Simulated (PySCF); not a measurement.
Compound: Ru(NH3)2(CO)3, C3H6N2O3Ru (singlet state).
Bonds: Ru1–N2, Ru1–N6, Ru1–C10, Ru1–C12, Ru1–C14, C10–O11, C12–O13, C14–O15. Hydrogens: H3, H4, H5 on N2; H7, H8, H9 on N6.

The closed-shell ground state was solved at several levels (PySCF, density fitting, gas phase). Isolated species at its PBE0-D3(BJ)/def2-SVP geometry, gas phase. Atoms past krypton carry effective core potentials; spin–orbit coupling is left out.

```
                             level  basis functions  total energy (Eh)  HOMO (eV)  LUMO (eV)  gap (eV)  dipole (D)
wB97X-D/pcSseg-1 (def2-TZVP on Ru)              206          -547.9506      -6.86       1.00      7.86        9.03
   PBE0/pcSseg-1 (def2-TZVP on Ru)              206          -547.5780      -5.13      -0.77      4.36        8.99
```

Q: What might PBE0/def2-SVPD (251 basis functions) give for the same quantities?

A: Total energy -547.2837 Eh, HOMO -5.23 eV, LUMO -0.97 eV, gap 4.26 eV, dipole 8.79 D.

Q: Over all these levels, which gives the widest orbital gap and which the narrowest?

A: wB97X-D/pcSseg-1 (def2-TZVP on Ru) (range-separated hybrid) has the widest, 7.86 eV, and PBE0/def2-SVPD (global hybrid, 25 % exact exchange) the narrowest, 4.26 eV. Functional and basis both differ between the two, so the spread mixes both effects.

Q: How far do the dipole and the HOMO energy spread over the levels?

A: The dipole runs from 8.79 to 9.03 D (mean 8.94 D) and the HOMO from -6.86 to -5.13 eV.

The pairwise dispersion term of wB97X-D wasn't added to the energies; at a given geometry it leaves orbitals and properties as they are.

Wall time of the runs with 15 atoms in the input: PBE0/pcSseg-1 Ru:def2-TZVP NMR shielding, 78 s; wB97X-D/pcSseg-1 Ru:def2-TZVP NMR shielding, 79 s; TDDFT PBE0/def2-SVPD, 5.7 min. They ran on one thread of Intel Xeon at 2.7 GHz. Each time covers all that its run computed. The hosts were shared with other jobs, which can slow a run.
